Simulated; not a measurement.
B(F)3(NH3) (BF₃H₃N), SMILES FB(F)F.N (of its parts, which are bonded in the computed structure), neutral, multiplicity 1.

The structure is a stationary point at PBE0-D3(BJ)/def2-SVP. The isomer is the one that the SMILES or the coordinates give; other isomers of the formula were not compared.

Two levels are set side by side: PBE/def2-SVPD and CAM-B3LYP/def2-SVPD. Energy differences of separate SCF runs at the same geometry; the states with an electron removed or added have multiplicity 2 and 2. Differences are taken from unrounded values.

```tsv
quantity	PBE
vertical ionisation energy (eV)	12.21
vertical singlet–triplet gap (eV)	8.04
```

**Question.** These are the PBE values. What does CAM-B3LYP give? (The exact figures need the calculation; the answer reports its results.)

**Answer.** 
```tsv
quantity	CAM-B3LYP	PBE minus CAM-B3LYP
vertical ionisation energy (eV)	13.33	-1.12
vertical singlet–triplet gap (eV)	9.00	-0.97
```
